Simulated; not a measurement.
Reactions of `C[O][AlH][NH2]`.

Calculated with an electronic-structure code (gas phase, PBE0-D4/def2-TZVP geometries, no zero-point term in ΔE). CCSD(T)/CBS is the MP2 limit (def2-TZVPP, def2-QZVPP) plus CCSD(T) − MP2 in def2-TZVPP, frozen cores. Small cases extrapolate CCSD(T) itself. Functionals use def2-TZVPP. No spin–orbit coupling; open shells (•) take unrestricted orbitals. Spin–orbit coupling would lower the free atoms: a little for Al, C, O. Bonds to Br, Se are less sure, by a few kJ/mol each and by 10 to 20 or more in all where they break to atoms, as the def2 sets lack core-valence functions. Scalar relativity is left out up to krypton. Each species was taken in one conformer, which may not be the lowest.

```
                                                      reaction  PBE0-D4 (eV)  PBE-D4 (eV)  CCSD(T)/CBS(def2) (eV)
              `C[O][AlH][NH2]` + `BN` → `B[NH][AlH][O]C` + NH₃          0.19         0.18                    0.19
             `C[O][AlH][NH2]` + H₂O → `[NH2][AlH][OH]` + CH₃OH         -0.04        -0.04                   -0.03
       `C[O][AlH][NH2]` → `[CH2]` (triplet) + `[NH2][AlH][OH]`          3.88         3.97                    3.85
`C[O][AlH][NH2]` + `CCC(N)=O` → `CCCC(N)=O` + `[NH2][AlH][OH]`         -0.60        -0.58                   -0.66
                `C[O][AlH][NH2]` + HCl → `C[O][AlH][Cl]` + NH₃         -0.85        -0.82                   -0.83
                `C[O][AlH][NH2]` + HBr → `C[O][AlH][Br]` + NH₃         -0.86        -0.82                   -0.84
              `C[O][AlH][NH2]` + H₂Se → `C[O][AlH][SeH]` + NH₃         -0.40        -0.39                   -0.36
                  `C[O][AlH][NH2]` → Al• + C• + 6 H• + N• + O•         36.66        37.37                   37.02
                 `C[O][AlH][NH2]` + H–F → `C[O][AlH][F]` + NH₃         -0.99        -1.00                   -1.02
                 `C[O][AlH][NH2]` + H₂ → `[NH2][AlH2]` + CH₃OH          1.10         1.11                    1.20
```

Largest T1 diagnostic: 0.018, for Al•.

Extrapolated directly: `C[O][AlH][NH2]` + H₂O → `[NH2][AlH][OH]` + CH₃OH; `C[O][AlH][NH2]` → `[CH2]` (triplet) + `[NH2][AlH][OH]`; `C[O][AlH][NH2]` → Al• + C• + 6 H• + N• + O•; `C[O][AlH][NH2]` + H₂ → `[NH2][AlH2]` + CH₃OH.

Wall-clock times of runs on species here (2 to 15 atoms): PBE0-D4/def2-TZVPP single point (20 runs), 0.05 to 5.5 s each on 2 to 4 threads, plus one NVIDIA H100 GPU for one of the runs; CCSD(T)/def2-TZVPP single point (20 runs), 0.1 s to 2.5 min each on 2 to 4 threads, plus one NVIDIA H100 GPU for 2 of the runs; PBE0-D4/def2-TZVP relaxation (20 runs), 0.15 to 93 s each on 2 to 4 threads, plus one NVIDIA H100 GPU for one of the runs; MP2/def2-QZVPP single point (7 runs), 4.7 to 25 s each on 2 to 4 threads, plus one NVIDIA H100 GPU for one of the runs. They ran on various AMD EPYC and Arm Neoverse processors (where recorded). Some hosts and some GPUs were shared, so the times are rough. The program was a development build.
